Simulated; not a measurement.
One change: `[CH3][AlH][GeH2][CH3]` becomes `[CH3][GeH2][AlH][Cl]`.

PBE0-D4/def2-TZVP geometries, multiplicity 1. Each molecule was computed in one conformer, which needn't be the lowest.

Scalar relativity is left out up to krypton.

```
                                          property  `[CH3][AlH][GeH2][CH3]`
                LUMO energy (PBE0/def2-TZVPP) / eV                    -1.57
                 LUMO energy (PBE/def2-TZVPP) / eV                    -2.32
size of the dipole moment (ωB97M-V/def2-TZVPP) / D                     1.33
                 HOMO energy (PBE/def2-TZVPP) / eV                    -5.99
               LUMO energy (B3LYP/def2-TZVPP) / eV                    -1.77
               HOMO energy (B3LYP/def2-TZVPP) / eV                    -6.86
```

Question: What does the change do to each property? (An estimate is asked.)

Answer: the program gave:
```tsv
property	`[CH3][GeH2][AlH][Cl]`	shift
LUMO energy (PBE0/def2-TZVPP) / eV	-1.83	-0.26
LUMO energy (PBE/def2-TZVPP) / eV	-2.56	-0.24
size of the dipole moment (ωB97M-V/def2-TZVPP) / D	1.05	-0.28
HOMO energy (PBE/def2-TZVPP) / eV	-6.40	-0.41
LUMO energy (B3LYP/def2-TZVPP) / eV	-2.00	-0.23
HOMO energy (B3LYP/def2-TZVPP) / eV	-7.30	-0.44
```

With PBE0 the HOMO falls by 0.45 eV and the LUMO falls by 0.26 eV, so the gap widens by about 0.19 eV. PBE moves the HOMO by -0.41 eV and ωB97M-V by -0.43 eV. Dipoles are sizes alone; their direction can turn.

B3LYP here is the variant with VWN-RPA as its local correlation; programs differ in this.

Positive LUMOs are unbound, so they and the gaps depend on the basis.

Wall times of runs on species here (10 to 13 atoms): PBE0-D4/def2-TZVPP single point (2 runs), 3.9 to 4.2 s each; wB97M-V/def2-TZVPP single point (2 runs), 13 to 15 s each; PBE0-D4/def2-TZVP relaxation (2 runs), 29 to 30 s each. They ran on 4 threads of Arm Neoverse V1 or Intel Xeon Platinum 8259CL. The hosts were shared with other jobs. The program was a development build.
